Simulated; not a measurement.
Species: Db I. Configuration: [Rn] 5f14 6d3 7s2.

All-electron calculation, scalar-relativistic Kohn-Sham, LDA (Slater exchange, Perdew-Wang correlation), spin-polarised, spherical densities, finite nucleus; open shells are filled with parallel spins first (spin-orbit coupling, left out, can overturn this in heavy ions); Fermi nuclear charge, rms radius 5.96 fm (estimated from 0.836 A^(1/3) + 0.57 fm); hard spherical wall at 2 bohr. Program: a radial shooting solver on a logarithmic mesh with Libxc functionals.

Energy parts (eV):
total: -1072308.71
kinetic: 1352373.49
electron-nucleus: -2806853.06
Hartree: 398238.96
exchange-correlation: -16068.10

Orbitals (lengths in bohr, moments of r in powers of bohr; r(max) is where P^2 peaks; r(90%) holds 90 % of the orbital's charge):
| orbital | occ. | eigenvalue (eV) | r(90%) | <r> | r(max) |
|---|---|---|---|---|---|
| 1s up | 1 | -161424.9 | 0.0208 | 0.01106 | 0.006220 |
| 1s down | 1 | -161424.9 | 0.0208 | 0.01106 | 0.006220 |
| 2s up | 1 | -31791.41 | 0.0730 | 0.04638 | 0.03883 |
| 2s down | 1 | -31791.14 | 0.0730 | 0.04638 | 0.03883 |
| 2p up | 3 | -24912.12 | 0.0743 | 0.04522 | 0.03477 |
| 2p down | 3 | -24911.88 | 0.0743 | 0.04522 | 0.03477 |
| 3s up | 1 | -8295.310 | 0.177 | 0.1203 | 0.1112 |
| 3s down | 1 | -8295.168 | 0.177 | 0.1203 | 0.1112 |
| 3p up | 3 | -6439.912 | 0.192 | 0.1279 | 0.1176 |
| 3p down | 3 | -6439.764 | 0.192 | 0.1279 | 0.1176 |
| 3d up | 5 | -5150.634 | 0.181 | 0.1173 | 0.09690 |
| 3d down | 5 | -5150.425 | 0.181 | 0.1173 | 0.09690 |
| 4s up | 1 | -2215.793 | 0.368 | 0.2575 | 0.2465 |
| 4s down | 1 | -2215.549 | 0.368 | 0.2575 | 0.2465 |
| 4p up | 3 | -1613.744 | 0.409 | 0.2839 | 0.2705 |
| 4p down | 3 | -1613.504 | 0.409 | 0.2839 | 0.2705 |
| 4d up | 5 | -1122.995 | 0.432 | 0.2932 | 0.2730 |
| 4d down | 5 | -1122.722 | 0.432 | 0.2932 | 0.2730 |
| 4f up | 7 | -642.4449 | 0.429 | 0.2811 | 0.2316 |
| 4f down | 7 | -642.1801 | 0.429 | 0.2811 | 0.2316 |
| 5s up | 1 | -475.5788 | 0.728 | 0.5170 | 0.4968 |
| 5s down | 1 | -475.0245 | 0.728 | 0.5170 | 0.4968 |
| 5p up | 3 | -280.2236 | 0.843 | 0.5936 | 0.5620 |
| 5p down | 3 | -279.6981 | 0.843 | 0.5935 | 0.5621 |
| 5d up | 5 | -109.8182 | 1.000 | 0.6864 | 0.6252 |
| 5d down | 5 | -109.2537 | 0.998 | 0.6857 | 0.6253 |
| 6s up | 1 | -21.8885 | 1.48 | 1.077 | 1.042 |
| 6s down | 1 | -20.3478 | 1.48 | 1.074 | 1.039 |
| 6p up | 3 | 30.6051 | 1.59 | 1.191 | 1.221 |
| 6p down | 3 | 32.6010 | 1.59 | 1.189 | 1.217 |
| 5f up | 7 | 44.0008 | 1.34 | 0.8815 | 0.7420 |
| 5f down | 7 | 44.9681 | 1.33 | 0.8773 | 0.7406 |
| 6d up | 3 | 89.5835 | 1.66 | 1.255 | 1.367 |
| 6d down | 0 | 91.7764 | 1.66 | 1.254 | 1.365 |
| 7s up | 1 | 155.7782 | 1.73 | 1.246 | 1.563 |
| 7s down | 1 | 157.4446 | 1.73 | 1.248 | 1.563 |
| 6f up | 0 | 166.7526 | 1.70 | 1.203 | 1.489 |
| 6f down | 0 | 168.6928 | 1.70 | 1.206 | 1.488 |
| 7p up | 0 | 219.8206 | 1.75 | 1.219 | 1.617 |
| 7p down | 0 | 221.3259 | 1.75 | 1.220 | 1.617 |
| 7d up | 0 | 294.9126 | 1.76 | 1.187 | 1.657 |
| 7d down | 0 | 296.3758 | 1.76 | 1.188 | 1.657 |

The highest occupied level is 7s down at 157.44 eV. The configuration is held as typed, so some empty levels lie below it. Spin moment in Bohr magnetons: 3. The electron density at the nucleus is 2.128e+07 e/bohr^3 (large components only). The density falls to 0.001 e/bohr^3 at r = 1.98 bohr. The spin density at the nucleus is -54.72 e/bohr^3 (1s -2.59, 2s -11.34, 3s 2.25, 4s 5.05, 5s -0.01, 6s -79.98, 7s 31.89). The pressure on the wall is 32100 GPa. Summed over all electrons, <r^2> = 44.41 bohr^2, which gives a Langevin (diamagnetic) susceptibility term of -35.2 x 10^-6 cm^3/mol.

Run time: the run behind this needed 0.43 s (wall time) on one thread (processor not recorded).
